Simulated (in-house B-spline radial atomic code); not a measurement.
Configurations of the thorium ion Th⁺, with energies counted from [Rn] (6d3/2)1 7s2. All numbers are computed (Dirac-Hartree-Fock, average of each configuration as written; Fermi nucleus of rms radius 5.7848 fm) with a radial B-spline atomic code at the basis-set limit, not measured. Energies include first-order Breit, QED and recoil terms.

Occupations are held fixed; configurations that lie above the ionisation limit could autoionise.

```tsv
configuration	E - E(ref) (eV)	highest orbital	its <r> (bohr)
[Rn] (6d5/2)1 7s2	0.4081	7s1/2	3.873
[Rn] 7s2 (8d5/2)1	9.847	8d5/2	14.22
[Rn] (6d3/2)1 7s1 (8g7/2)1	10.433	8g7/2	42.83
[Rn] 7s2 11s1	11.1	11s1/2	29.52
[Xe] 4f14 5d10 6s2 (6p1/2)2 (6p3/2)3 (6d3/2)1 7s2 (8f7/2)1	31.251	8f7/2	23.81
[Xe] 4f14 5d10 6s2 (6p1/2)2 (6p3/2)3 (6d3/2)1 7s2 11s1	31.377	11s1/2	29.37
```

Task: Order these further configurations by energy, lowest first.
A. [Xe] 4f14 (5d3/2)4 (5d5/2)5 6s2 6p6 (6d3/2)1 7s2 (8f5/2)1
B. [Rn] (6d3/2)1 7s1 (11p1/2)1
C. [Xe] 4f14 5d10 6s2 (6p1/2)2 (6p3/2)3 (6d5/2)1 7s2 (11g7/2)1
D. [Rn] (6g9/2)1 7s2
E. [Xe] 4f14 5d10 6s2 (6p1/2)1 (6p3/2)4 (6d5/2)1 7s2 (7f5/2)1

Result: B (10.063 eV), D (10.973 eV), C (33.231 eV), E (39.393 eV), A (102.7 eV).

Task: How far above the reference does [Rn] 7s2 (9f5/2)1 lie?

Result: 11.376 eV; its least bound orbital is 9f5/2 with <r> = 33.67 bohr.

Run times: 13 timed runs behind this took 2 to 10 s of wall time each (median 4.2 s), on one thread (processor not recorded).
